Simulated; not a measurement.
`CC[NH][GeH3]` + H₂O → `[OH][GeH3]` + `CCN` at 298.15 K and 1 bar (formal hydrolysis of a Ge–N bond).

Gas-phase electronic energies from the program, PBE0-D4/def2-TZVP geometries. CBS: MP2 limit from def2 TZ/QZ plus the TZ coupled-cluster correction, frozen cores. This one scheme is used for every species. For Ge outer-core shells are correlated without core-valence functions, which leaves a few kJ/mol of doubt a bond. Scalar relativity is left out up to krypton. Each species was taken in one conformer, which may not be the lowest.

| species | CCSD(T)/CBS energy (Eh) | H − E (kJ/mol) | S (J/(mol·K)) |
| --- | --- | --- | --- |
| `CC[NH][GeH3]` | -2212.32878 | 298.1 | 341.1 |
| H₂O | -76.37941 | 66.4 | 188.7 |
| `[OH][GeH3]` | -2153.69723 | 109.3 | 272.0 |
| `CCN` | -135.01652 | 257.8 | 271.6 |

H − E and S are ideal-gas, rigid-rotor, harmonic terms from PBE0-D4/def2-TZVP, for one conformer and one mirror image of each species. 1 Eh = 2625.50 kJ/mol, R = 8.31446 J/(mol·K).

Task: By hand: ΔE, ΔH, ΔS and ΔG.

Result: ΔE = (-2153.69723) + (-135.01652) − (-2212.32878) − (-76.37941) = -0.00556 Eh = -14.6 kJ/mol. Δ(H − E) = 109.3 + 257.8 − 298.1 − 66.4 = 2.6, so ΔH = -12.0 kJ/mol. ΔS = 272.0 + 271.6 − 341.1 − 188.7 = 13.8 J/(mol·K). ΔG = -12.0 − 298.15 × (13.8)/1000 = -16.1 kJ/mol.

Task: By hand: the equilibrium constant, and the temperature at which ΔG would vanish if ΔH and ΔS stayed fixed.

Result: log₁₀ K = −ΔG/(RT ln 10) = 2.8. ΔH and −TΔS have one sign here, so there is no such temperature.

TΔS isn't small against ΔH here. A doubt of 5 kJ/mol in ΔE shifts log₁₀ K by 0.9 here. Other conformers and mirror images would add mixing entropy, several J/(mol·K) or more a flexible species. These are equilibria of isolated gas molecules and say nothing of rates. Largest T1 diagnostic: 0.011 (customary marks: 0.02 for closed shells, 0.045 for open ones).

Wall times of runs on species here (3 to 13 atoms): PBE0-D4/def2-TZVP relaxation (4 runs), 0.8 to 21 s each on 2 to 4 threads, plus one NVIDIA H100 GPU for one of the runs; PBE0-D4/def2-TZVP vibrational analysis (4 runs), 0.8 to 75 s each on 2 to 4 threads, plus one NVIDIA H100 GPU for one of the runs. They ran on AMD EPYC 7R13 or Intel Xeon 6975P-C (where recorded). Some hosts and some GPUs were shared with other jobs. The program was a development build.
